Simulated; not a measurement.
Consider the redistribution: `[NH]=[Mo](=[NH])([OH])[OH]` + `[CH3][V](=[O])([Cl])[Cl]` → `[CH3][Mo](=[NH])(=[NH])[OH]` + `[O]=[V]([OH])([Cl])[Cl]`.

Calculated with an electronic-structure code (gas phase, PBE0-D4/def2-TZVP geometries, no zero-point term in ΔE). CBS: MP2 limit from def2 TZ/QZ plus the TZ coupled-cluster correction, frozen cores. DFT in def2-TZVPP. Elements past krypton have def2 core potentials. For Mo, V outer-core shells are correlated without core-valence functions, which leaves a few kJ/mol of doubt a bond. Scalar relativity is left out up to krypton. Each species was taken in one conformer, which may not be the lowest.

```json
{"level": "r2SCANh", "ΔE (kJ/mol)": "-27.2"}
{"level": "CAM-B3LYP", "ΔE (kJ/mol)": "-23.3"}
{"level": "CCSD/def2-TZVPP", "ΔE (kJ/mol)": "-17.6"}
{"level": "HF/CBS(def2)", "ΔE (kJ/mol)": "-3.0"}
```

Problem. What does CCSD(T)/CBS give? (Best estimate.)

Solution. Computed: -24.5 kJ/mol. The listed levels differ from it by -2.7, 1.2, 6.9, 21.5 kJ/mol.

Largest T1 diagnostic among the species: 0.032, so the coupled-cluster value is less sure than usual.

From r2SCAN to r2SCAN0 (25 % exact exchange), in def2-TZVPP and without D4, ΔE moves by +5.4 kJ/mol. In def2-TZVPP, CCSD(T) changes the Hartree–Fock value by −25.6 kJ/mol (the triples alone add −11.1 kJ/mol) and MP2 changes it by −46.6 kJ/mol. At CCSD(T), def2-SVP lies −11.3 kJ/mol from the extrapolated value and def2-TZVPP −4.1 kJ/mol.

CCSD(T)/CBS has its own doubt, a few kJ/mol and more with outer-core shells, so smaller differences from it don't rank the levels.

Wall-clock times of runs on species here (6 to 11 atoms): PBE0-D4/def2-TZVPP single point (4 runs), 2.9 to 4.5 s each; CCSD(T)/def2-SVP single point (4 runs), 8 to 13 s each; PBE0-D4/def2-TZVP relaxation (4 runs), 20 to 35 s each; PBE0-D4/def2-TZVP vibrational analysis (4 runs), 1.9 to 2.3 min each; CCSD(T)/def2-TZVPP single point (4 runs), 3.6 to 5.3 min each. They ran on 4 threads of Arm Neoverse V1 or Arm Neoverse V2 (where recorded). Some hosts were shared with other jobs. The program was a development build.
